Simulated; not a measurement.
Program: an electronic-structure code.

`CC(F)[SiH2]F` at its PBE0-D4/def2-TZVP geometry, where that method's forces vanish. Total charge 0; spin multiplicity 1.

| atom | x (Å) | y (Å) | z (Å) |
| --- | --- | --- | --- |
| C1 | -0.6113 | 0.5251 | -1.1655 |
| C2 | 0.5565 | 0.3486 | -0.2235 |
| F3 | 1.6131 | -0.2611 | -0.9119 |
| Si4 | 0.1670 | -0.6795 | 1.3129 |
| F5 | -0.5631 | -2.0329 | 0.8699 |
| H6 | -0.9917 | -0.4404 | -1.5041 |
| H7 | -0.3110 | 1.1081 | -2.0391 |
| H8 | -1.4239 | 1.0564 | -0.6627 |
| H9 | 0.9227 | 1.3318 | 0.1039 |
| H10 | 1.4087 | -1.0357 | 2.0368 |
| H11 | -0.7671 | 0.0795 | 2.1834 |

(1) For each bond, give half the difference of the two atoms' forces along it (eV/Å; positive pushes the atoms apart) under PBE-D4, r2SCAN-D4, B3LYP-D4, ωB97M-V in def2-TZVPP. (Estimate.)

Results:

(1) The calculation gave: 
```
   bond  length (Å)  PBE-D4  r2SCAN-D4  B3LYP-D4  ωB97M-V
  C1–C2       1.511   -0.04       0.06      0.13     0.15
  C1–H6       1.092    0.11      -0.03     -0.06    -0.07
  C1–H7       1.092    0.11      -0.03     -0.08    -0.09
  C1–H8       1.093    0.09      -0.02     -0.06    -0.07
  C2–F3       1.401    0.54       0.40      0.41     0.27
 C2–Si4       1.889   -0.12      -0.08     -0.03    -0.09
  C2–H9       1.099    0.08      -0.07     -0.16    -0.15
 Si4–F5       1.600    0.53       0.03      0.21     0.20
Si4–H10       1.481    0.02      -0.03     -0.13    -0.16
Si4–H11       1.485    0.01      -0.03     -0.11    -0.14
```

B3LYP here is the variant with VWN-RPA as its local correlation; programs differ in this.

Wall times of runs on this molecule (11 atoms): PBE-D4/def2-TZVPP single point, 2 s; PBE0-D4/def2-TZVPP single point, 2.3 s; B3LYP-D4/def2-TZVPP single point, 3.5 s; r2SCAN-D4/def2-TZVPP single point, 3.9 s; wB97M-V/def2-TZVPP single point, 9 s; PBE0-D4/def2-TZVP relaxation, 19 s. They ran on 4 threads of Arm Neoverse V2. The hosts were shared, so the times are rough. The program was a development build.
